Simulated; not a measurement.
Results of a calculation; reference values are marked as such.
Species: Bk IV. Configuration: [Rn] 5f7 6d1 (not the ground configuration). Level of theory: Dirac Kohn-Sham, LDA (Slater exchange, Perdew-Wang correlation), spin-unpolarised, spherical densities, finite nucleus; open shells are shared between the two j in proportion to 2j + 1; Fermi nuclear charge, rms radius 5.82 fm (estimated from 0.836 A^(1/3) + 0.57 fm) (a radial shooting solver on a logarithmic mesh with Libxc functionals).

Unscreened Slater integrals over Kohn-Sham orbitals (eV). Large and small components are both included.

F0(6d5/2,6d5/2): 10.505
F2(6d5/2,6d5/2): 5.6821
F4(6d5/2,6d5/2): 3.8234
F0(6d5/2,6d3/2): 10.707
F2(6d5/2,6d3/2): 5.7771
G2(6d5/2,6d3/2): 5.7630
G4(6d5/2,6d3/2): 3.8778
F0(6d5/2,5f7/2): 12.840
F2(6d5/2,5f7/2): 4.2590
F4(6d5/2,5f7/2): 2.2591
G1(6d5/2,5f7/2): 2.2218
G3(6d5/2,5f7/2): 1.7421
G5(6d5/2,5f7/2): 1.3346
F0(6d5/2,5f5/2): 12.886
F2(6d5/2,5f5/2): 4.1711
F4(6d5/2,5f5/2): 2.1854
G1(6d5/2,5f5/2): 2.0589
G3(6d5/2,5f5/2): 1.6413
G5(6d5/2,5f5/2): 1.2643
F0(6d3/2,6d3/2): 10.926
F2(6d3/2,6d3/2): 5.8989
F0(6d3/2,5f7/2): 13.286
F2(6d3/2,5f7/2): 4.5852
G3(6d3/2,5f7/2): 1.9762
G5(6d3/2,5f7/2): 1.5038
F0(6d3/2,5f5/2): 13.337
F2(6d3/2,5f5/2): 4.4958
G1(6d3/2,5f5/2): 2.3966
G3(6d3/2,5f5/2): 1.8672
F0(5f7/2,5f7/2): 21.687
F2(5f7/2,5f7/2): 10.801
F4(5f7/2,5f7/2): 7.0592
F6(5f7/2,5f7/2): 5.1848
F0(5f7/2,5f5/2): 21.950
F2(5f7/2,5f5/2): 10.936
F4(5f7/2,5f5/2): 7.1504
G2(5f7/2,5f5/2): 10.920
G4(5f7/2,5f5/2): 7.1418
G6(5f7/2,5f5/2): 5.2472
F0(5f5/2,5f5/2): 22.223
F2(5f5/2,5f5/2): 11.083
F4(5f5/2,5f5/2): 7.2521

Timing: the calculation behind this took 0.28 s of wall time on one thread (processor not recorded).
